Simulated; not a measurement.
Reactions of C₂H₃BO, SMILES `C#CBO`.

Program: an electronic-structure code. Geometries: PBE0-D4/def2-TZVP. ΔE: electronic, gas phase. CBS: MP2 limit from def2 TZ/QZ plus the TZ coupled-cluster correction, frozen cores. This one scheme is used for every species, atoms too. DFT in def2-TZVPP. No spin–orbit coupling; open shells (•) take unrestricted orbitals. Spin–orbit coupling would lower the free atoms: a little for B, C, O. def2 core potentials past Kr. Bonds to Te are less sure, by a few kJ/mol each and by 10 to 20 or more in all where they break to atoms, as the def2 sets lack core-valence functions. Each species was taken in one conformer, which may not be the lowest.

```csv
reaction,CCSD(T)/CBS(def2) (kcal/mol)
`C#CBO` + `SS` → `C#CSS` + `BO`,20.7
`C#CBO` + H₂Te → `OB[TeH]` + `C#C`,-0.2
`C#CBO` + `C=N` → `C#CBN=C` + H₂O,7.7
`C#CBO` + H–F → `C#CBF` + H₂O,0.5
`C#CBO` + `N#CO` → `N#COBO` + `C#C`,-18.2
`C#CBO` → B• + 2 C• + 3 H• + O•,?
`C#CBO` + PH₃ → `C#CBP` + H₂O,25.7
`C#CBO` + H₂ → `BC#C` + H₂O,?
`C#CBO` + `[SiH3]S` → `OBS[SiH3]` + `C#C`,-4.5
`C#CBO` + NH₃ → `C#CBN` + H₂O,?
```

Task: Fill in the missing values. (Estimate.)

Result: the program gave: `C#CBO` → B• + 2 C• + 3 H• + O•: +736.5 kcal/mol; `C#CBO` + H₂ → `BC#C` + H₂O: +28.4 kcal/mol; `C#CBO` + NH₃ → `C#CBN` + H₂O: -0.4 kcal/mol.

Largest T1 diagnostic: 0.017, for `C#CBP`.

Wall-clock times of runs on species here (2 to 9 atoms): PBE0-D4/def2-TZVPP single point (22 runs), 0.05 to 6.5 s each; PBE0-D4/def2-TZVP vibrational analysis (21 runs), 0.15 s to 3.9 min each. They ran on 2 threads of various AMD EPYC, Arm Neoverse and Intel Xeon processors (where recorded). Some hosts were shared, and the program was a development build.
